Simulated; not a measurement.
Relaxation of GaCl(CH3)2 (start shape: T-shaped, trans C/C). Method: B3LYP (VWN5)-D3(BJ)/def2-TZVP, restricted.

Input:
```yaml
crystal:
  periodic: [false, false, false]
  atoms:
    - { symbol: Ga, position_ang: [-0.2293, 0.0, 0.0] }
    - { symbol: C, position_ang: [-0.2293, 0.0, 2.0268] }
    - { symbol: H, position_ang: [-1.2568, 0.0, 2.3906] }
    - { symbol: H, position_ang: [0.2844, -0.8898, 2.3906] }
    - { symbol: H, position_ang: [0.2844, 0.8898, 2.3906] }
    - { symbol: C, position_ang: [-0.2293, 0.0, -2.0268] }
    - { symbol: H, position_ang: [0.7982, 0.0, -2.3906] }
    - { symbol: H, position_ang: [-0.743, -0.8898, -2.3906] }
    - { symbol: H, position_ang: [-0.743, 0.8898, -2.3906] }
    - { symbol: Cl, position_ang: [2.0636, 0.0, 0.0] }
basis:
  gaussian: { orbitals: def2-TZVP }
hamiltonian:
  xc: b3lyp5
  dispersion: d3bj
magnetization:
  spin_polarized: false
relax:
  f_tol: 0.004
  max_steps: 150
  escape_saddle: false
```

Output:

```
[...]
integrals: 0.12 GiB planned
1290 factors; their error is unknown
mean field: 0.99 GiB planned
mean field -67070.44893578 eV, -2464.7935364066 hartree, gradient 2.1e-5 eV, S^2 0.000000; 0 other end points of the search recorded, 0 dependent functions left out
the calculation of the forces begins
reference -67070.44920839 eV, -2464.7935464249 hartree; 33, 33 occupied and 150, 150 virtual orbitals, 1290 factors
relax step   2: F+E_penalty+E_count = -67070.79407553 eV  Δ(F+E_penalty+E_count) = -4.946e-1 eV  max|allowed force component| = 9.014e-1 eV/Å  Δτ_max = 0.1940 Å  (30 SCF iters, accepted)
these checks for a lower state are left out or cut short: starts, cluster_reference, orbital_swaps, neighbouring_geometries, increment
integrals: 0.12 GiB planned
1290 factors; their error is unknown
mean field: 0.99 GiB planned
mean field evaluation 32: about -67070.6626 eV, gradient 2.8e-3 eV
mean field -67070.66263606 eV, -2464.8013897472 hartree, gradient 6.2e-6 eV, S^2 0.000000; 0 other end points of the search recorded, 0 dependent functions left out
the calculation of the forces begins
reference -67070.66291005 eV, -2464.8013998160 hartree; 33, 33 occupied and 150, 150 virtual orbitals, 1290 factors
relax step   3: F+E_penalty+E_count = -67071.00310434 eV  Δ(F+E_penalty+E_count) = -2.090e-1 eV  max|allowed force component| = 5.226e-1 eV/Å  Δτ_max = 0.1949 Å  (31 SCF iters, accepted)
these checks for a lower state are left out or cut short: starts, cluster_reference, orbital_swaps, neighbouring_geometries, increment
integrals: 0.12 GiB planned
1290 factors; their error is unknown
mean field: 1.00 GiB planned
mean field -67070.79141346 eV, -2464.8061222295 hartree, gradient 5.6e-6 eV, S^2 0.000000; 0 other end points of the search recorded, 0 dependent functions left out
the calculation of the forces begins
reference -67070.79169088 eV, -2464.8061324246 hartree; 33, 33 occupied and 150, 150 virtual orbitals, 1290 factors
relax step   4: F+E_penalty+E_count = -67071.12641061 eV  Δ(F+E_penalty+E_count) = -1.233e-1 eV  max|allowed force component| = 5.331e-1 eV/Å  Δτ_max = 0.1951 Å  (30 SCF iters, accepted)
these checks for a lower state are left out or cut short: starts, cluster_reference, orbital_swaps, neighbouring_geometries, increment
integrals: 0.12 GiB planned
1290 factors; their error is unknown
mean field: 1.00 GiB planned
mean field -67070.85203799 eV, -2464.8083501399 hartree, gradient 2.3e-5 eV, S^2 0.000000; 0 other end points of the search recorded, 0 dependent functions left out
the calculation of the forces begins
reference -67070.85231610 eV, -2464.8083603600 hartree; 33, 33 occupied and 150, 150 virtual orbitals, 1290 factors
relax step   5: F+E_penalty+E_count = -67071.18607316 eV  Δ(F+E_penalty+E_count) = -5.966e-2 eV  max|allowed force component| = 4.681e-1 eV/Å  Δτ_max = 0.1936 Å  (30 SCF iters, accepted)
these checks for a lower state are left out or cut short: starts, cluster_reference, orbital_swaps, neighbouring_geometries, increment
integrals: 0.12 GiB planned
1290 factors; their error is unknown
mean field: 1.00 GiB planned
mean field -67070.86054659 eV, -2464.8086628249 hartree, gradient 2.3e-5 eV, S^2 0.000000; 0 other end points of the search recorded, 0 dependent functions left out
the calculation of the forces begins
reference -67070.86082397 eV, -2464.8086730186 hartree; 33, 33 occupied and 150, 150 virtual orbitals, 1290 factors
relax step   6: F+E_penalty+E_count = -67071.19407381 eV  Δ(F+E_penalty+E_count) = -8.001e-3 eV  max|allowed force component| = 1.864e-1 eV/Å  Δτ_max = 0.2000 Å  (30 SCF iters, accepted)
these checks for a lower state are left out or cut short: starts, cluster_reference, orbital_swaps, neighbouring_geometries, increment
integrals: 0.12 GiB planned
1290 factors; their error is unknown
mean field: 1.00 GiB planned
mean field evaluation 64: about -67070.8555 eV, gradient 2.2e-3 eV
mean field -67070.85547492 eV, -2464.8084764447 hartree, gradient 1.9e-5 eV, S^2 0.000000; 0 other end points of the search recorded, 0 dependent functions left out
the calculation of the forces begins
reference -67070.85575135 eV, -2464.8084866033 hartree; 33, 33 occupied and 150, 150 virtual orbitals, 1290 factors
relax step   7: F+E_penalty+E_count = -67071.18895956 eV  Δ(F+E_penalty+E_count) = +5.114e-3 eV  max|allowed force component| = 3.609e-1 eV/Å  Δτ_max = 0.1208 Å  (30 SCF iters, rejected (line search))
these checks for a lower state are left out or cut short: starts, cluster_reference, orbital_swaps, neighbouring_geometries, increment
integrals: 0.12 GiB planned
1290 factors; their error is unknown
mean field: 1.00 GiB planned
mean field -67070.87618383 eV, -2464.8092374832 hartree, gradient 1.6e-5 eV, S^2 0.000000; 0 other end points of the search recorded, 0 dependent functions left out
the calculation of the forces begins
reference -67070.87646157 eV, -2464.8092476897 hartree; 33, 33 occupied and 150, 150 virtual orbitals, 1290 factors
relax step   8: F+E_penalty+E_count = -67071.20787853 eV  Δ(F+E_penalty+E_count) = -1.380e-2 eV  max|allowed force component| = 5.544e-2 eV/Å  Δτ_max = 0.0584 Å  (30 SCF iters, accepted)
these checks for a lower state are left out or cut short: starts, cluster_reference, orbital_swaps, neighbouring_geometries, increment
integrals: 0.12 GiB planned
1290 factors; their error is unknown
mean field: 1.00 GiB planned
mean field -67070.87599024 eV, -2464.8092303689 hartree, gradient 1.7e-5 eV, S^2 0.000000; 0 other end points of the search recorded, 0 dependent functions left out
the calculation of the forces begins
reference -67070.87626789 eV, -2464.8092405722 hartree; 33, 33 occupied and 150, 150 virtual orbitals, 1290 factors
relax step   9: F+E_penalty+E_count = -67071.20786639 eV  Δ(F+E_penalty+E_count) = +1.214e-5 eV  max|allowed force component| = 4.771e-2 eV/Å  Δτ_max = 0.0070 Å  (32 SCF iters, rejected (line search))
these checks for a lower state are left out or cut short: starts, cluster_reference, orbital_swaps, neighbouring_geometries, increment
integrals: 0.12 GiB planned
1290 factors; their error is unknown
mean field: 1.00 GiB planned
mean field -67070.87625000 eV, -2464.8092399148 hartree, gradient 1.7e-5 eV, S^2 0.000000; 0 other end points of the search recorded, 0 dependent functions left out
the calculation of the forces begins
reference -67070.87652771 eV, -2464.8092501202 hartree; 33, 33 occupied and 150, 150 virtual orbitals, 1290 factors
relax step  10: F+E_penalty+E_count = -67071.20806820 eV  Δ(F+E_penalty+E_count) = -1.897e-4 eV  max|allowed force component| = 6.419e-3 eV/Å  Δτ_max = 0.0035 Å  (32 SCF iters, accepted)
these checks for a lower state are left out or cut short: starts, cluster_reference, orbital_swaps, neighbouring_geometries, increment
integrals: 0.12 GiB planned
1290 factors; their error is unknown
mean field: 1.00 GiB planned
mean field evaluation 96: about -67070.8762 eV, gradient 2.2e-3 eV
mean field -67070.87623645 eV, -2464.8092394169 hartree, gradient 1.7e-5 eV, S^2 0.000000; 0 other end points of the search recorded, 0 dependent functions left out
the calculation of the forces begins
reference -67070.87651414 eV, -2464.8092496217 hartree; 33, 33 occupied and 150, 150 virtual orbitals, 1290 factors
relax step  11: F+E_penalty+E_count = -67071.20807628 eV  Δ(F+E_penalty+E_count) = -8.081e-6 eV  max|allowed force component| = 7.921e-4 eV/Å  Δτ_max = 0.0018 Å  (32 SCF iters, accepted)
integrals: 0.12 GiB planned
1290 factors; their error is unknown
mean field: 1.00 GiB planned
mean field -67070.87623645 eV, -2464.8092394169 hartree, gradient 2.4e-5 eV, S^2 0.000000; 1 other end points of the search recorded, 0 dependent functions left out
the calculation of the forces begins
reference -67070.87651414 eV, -2464.8092496217 hartree; 33, 33 occupied and 150, 150 virtual orbitals, 1290 factors
Total energy: -67071.20835397 eV, -2464.8214445105 hartree
Atom 0 at     0.511393    -0.000000    -0.003310 Å, force    -0.000727    -0.000000    -0.000312 eV/Å
Atom 1 at    -0.298732    -0.000000     1.791594 Å, force    -0.000220     0.000000    -0.000792 eV/Å
Atom 2 at    -1.387715    -0.000000     1.749114 Å, force     0.000320    -0.000000     0.000447 eV/Å
Atom 3 at     0.039106    -0.880580     2.340682 Å, force     0.000086     0.000024    -0.000002 eV/Å
Atom 4 at     0.039106     0.880580     2.340682 Å, force     0.000086    -0.000024    -0.000002 eV/Å
Atom 5 at    -0.280533    -0.000000    -1.806658 Å, force     0.000434    -0.000000     0.000405 eV/Å
Atom 6 at     0.498238    -0.000000    -2.567059 Å, force    -0.000320     0.000000    -0.000419 eV/Å
Atom 7 at    -0.911748    -0.881372    -1.938430 Å, force     0.000126    -0.000199     0.000115 eV/Å
Atom 8 at    -0.911748     0.881372    -1.938430 Å, force     0.000126     0.000199     0.000115 eV/Å
Atom 9 at     2.702532     0.000000     0.031816 Å, force     0.000089     0.000000     0.000443 eV/Å
Dipole moment:    -0.600156    -0.000000    -0.008190 e Å
```

Vibrations at the relaxed geometry, end of the output:

```
Atom 2 at    -1.387714     0.000000     1.749114 Å, force     0.000306     0.000000     0.000429 eV/Å
Atom 3 at     0.039106    -0.880580     2.340682 Å, force     0.000094     0.000028    -0.000017 eV/Å
Atom 4 at     0.039106     0.880580     2.340682 Å, force     0.000094    -0.000028    -0.000017 eV/Å
Atom 5 at    -0.280533     0.000000    -1.806658 Å, force     0.000419    -0.000000     0.000349 eV/Å
Atom 6 at     0.498238     0.000000    -2.567059 Å, force    -0.000415     0.000000    -0.000409 eV/Å
Atom 7 at    -0.911748    -0.881372    -1.938430 Å, force     0.000132    -0.000198     0.000111 eV/Å
Atom 8 at    -0.911748     0.881372    -1.938430 Å, force     0.000132     0.000198     0.000111 eV/Å
Atom 9 at     2.702532     0.000000     0.031816 Å, force    -0.000021     0.000000     0.000475 eV/Å
Dipole moment:    -0.600150     0.000000    -0.008186 e Å
Vibrations: -35.77 43.77 137.92 143.90 145.85 376.94 533.90 597.38 656.24 724.26 744.52 787.40 1233.13 1234.98 1452.79 1454.58 1454.80 1458.85 3033.96 3037.12 3100.44 3109.94 3124.68 3136.38 cm⁻¹, zero-point energy 1.966619 eV
```

Outcome: the intended bonds are there, in a shape that is trigonal planar; probably a shallow saddle point (36i cm⁻¹; another run reaches a lower structure with the same bonds). Bonds are judged by distance (1.2 times the sum of covalent radii, 1.32 for bridging hydrogen, 1.5 where pieces are held stiffly; atoms across a flat four-ring of two O, N, S or halogen bridges, and doubly bridged s-block atoms, are not joined).
